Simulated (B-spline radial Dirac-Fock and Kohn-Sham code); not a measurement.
# 5d3/2 photoionisation of Cm⁴⁺ near threshold

System: Cm⁴⁺, configuration [Rn] 5f6. The computed 5d3/2 threshold is 180.9 eV; without correlation, outer thresholds are uncertain by 1 to 2 eV. With an open shell the threshold is an average over the terms of the final ion.

These are calculated numbers from a radial atomic solver; the model is a relativistic central-field model (Hartree-Slater potential of the initial state, Latter tail, multipole expansion of the photon field, Dirac-Fock thresholds). Interchannel coupling and autoionising resonances are not included, so magnitudes near threshold are approximate.

**Question.** How do σ and β run from threshold to 400 eV kinetic energy?

**Answer.** The cross section has a minimum of 0.089 Mb near 205 eV kinetic energy, a Cooper minimum, where a dipole matrix element changes sign; it needs a radial node in the bound orbital. It is largest at the lowest energy, 0.780 Mb. β ranges from -0.86 (at 204.6 eV) to 1.51.

```tsv
kinetic energy (eV)	σ (Mb)	β
1.5	0.780	0.15
2.3	0.765	0.26
3.7	0.742	0.39
5.7	0.707	0.56
9.0	0.655	0.77
14.0	0.581	1.00
21.9	0.474	1.26
34.2	0.354	1.46
53.5	0.235	1.48
83.7	0.144	0.96
130.9	0.0974	-0.22
204.6	0.0889	-0.86
319.9	0.0916	-0.52
```
